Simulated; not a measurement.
A CCSD(T) single point on CH6AlBrSi (`[SiH3][CH2][AlH][Br]`).

```yaml
crystal:
  periodic: [false, false, false]
  atoms:
    - {symbol: Si, position_ang: [-0.323151, 0.560500, 1.314684]}
    - {symbol: C, position_ang: [-0.637047, -0.448664, -0.228030]}
    - {symbol: Al, position_ang: [0.743587, -0.271298, -1.572417]}
    - {symbol: Br, position_ang: [2.618883, -1.511884, -1.333384]}
    - {symbol: H, position_ang: [-0.132627, 1.994601, 0.956043]}
    - {symbol: H, position_ang: [-1.452245, 0.475117, 2.279923]}
    - {symbol: H, position_ang: [0.915349, 0.091459, 1.991338]}
    - {symbol: H, position_ang: [-1.595483, -0.136080, -0.657835]}
    - {symbol: H, position_ang: [-0.720145, -1.499997, 0.068731]}
    - {symbol: H, position_ang: [0.666080, 0.695044, -2.816055]}
basis:
  gaussian: {orbitals: def2-TZVPP}
correlation: {method: ccsd_t}
```

```sh
$ dft run in.yaml --threads 4 --pin off --events-out ev --progress --plain --max-ram 10444MiB
```

The program prints (abridged):

```
Functional definition: HF
1457 factors; integrals over basis functions are off by at most 1.3e-3 eV
mean field evaluation 1: about -85569.8999 eV, gradient 2.9e1 eV
mean field evaluation 2: about -85570.0666 eV, gradient 3.0e1 eV
mean field evaluation 4: about -85572.7255 eV, gradient 3.1e0 eV
mean field evaluation 8: about -85572.7711 eV, gradient 1.8e-1 eV
mean field -85572.77121831 eV, -3144.7413389654 hartree, gradient 4.8e-6 eV, S^2 0.000000; 0 other end points of the search recorded, 0 dependent functions left out
20 core orbitals not correlated: weight in the atoms' cores, before any rotation towards them, 1.000 or more for the frozen orbitals, at most 0.000 for the correlated occupied ones
reference -85572.77121831 eV, -3144.7413389654 hartree; 17, 17 occupied and 210, 210 virtual orbitals, 1457 factors
second order -17.85006379 eV of doubles, -0.00000000 eV of singles
cycle   1  -18.60345808 eV  change   -7.5e-1 eV  update   8.7e-2
cycle   2  -19.11453936 eV  change   -5.1e-1 eV  update   2.6e-2
cycle   3  -19.16114828 eV  change   -4.7e-2 eV  update   1.0e-2
cycle   4  -19.15215919 eV  change    9.0e-3 eV  update   2.9e-3
cycle   5  -19.15236955 eV  change   -2.1e-4 eV  update   1.1e-3
cycle   6  -19.15211381 eV  change    2.6e-4 eV  update   3.0e-4
cycle   7  -19.15200137 eV  change    1.1e-4 eV  update   1.0e-4
cycle   8  -19.15204011 eV  change   -3.9e-5 eV  update   3.8e-5
cycle   9  -19.15205152 eV  change   -1.1e-5 eV  update   1.4e-5
perturbative correction -0.67669454 eV, -0.0248680657 hartree
Total energy: -85592.59996437 eV, -3145.4700319426 hartree
```

Hardware: 4 threads of an Arm Neoverse V1 on a shared host. Wall time 2.7 min, peak host memory 4.7 GiB.

Correlation energy per correlated electron: -0.583 eV. T1 diagnostic: 0.0089.
